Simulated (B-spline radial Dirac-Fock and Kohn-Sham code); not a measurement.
**Scattering functions of Es⁵³⁺**

System: Es⁵³⁺ in the configuration [Kr] 4d10.

Level of theory: configuration-average Dirac-Fock orbitals; an atomic code on a B-spline grid. f₀ is the Fourier transform of the spherical electron density, S the Waller-Hartree incoherent function, and s = sin θ/λ. The electron scattering factor follows from the Mott-Bethe formula f_e = 0.023934 Å⁻¹·(Z − f₀)/s².

```tsv
s (Å⁻¹)	f₀	S	f_e (Å)
0	46.000	0.000	–
0.05	45.963	0.030	507.757
0.06	45.946	0.044	352.718
0.08	45.905	0.078	198.559
0.1	45.851	0.122	127.206
0.13	45.749	0.205	75.414
0.17	45.573	0.349	44.247
0.21	45.350	0.529	29.117
0.27	44.934	0.864	17.751
0.34	44.328	1.346	11.319
0.43	43.371	2.093	7.201
0.54	41.961	3.167	4.682
0.68	39.854	4.713	3.061
0.86	36.795	6.853	2.013
1.1	32.470	9.728	1.316
1.39	27.482	12.997	0.886
1.76	22.266	16.776	0.593
2.22	17.903	20.940	0.394
2.82	14.619	25.368	0.254
3.57	11.801	29.297	0.164
4.52	8.710	32.726	0.106
5.72	6.147	35.853	0.068
7.25	4.753	38.674	0.043
```

f₀ starts at the number of electrons, 46, and has fallen to half at s ≈ 1.71 Å⁻¹. The sum of ⟨r²⟩ over the electrons is 2.021 bohr². For an ion f_e diverges as s goes to zero, because of the net charge.

Values without a named source are computed, but for edge energies of neutral atoms, which are taken from tables.
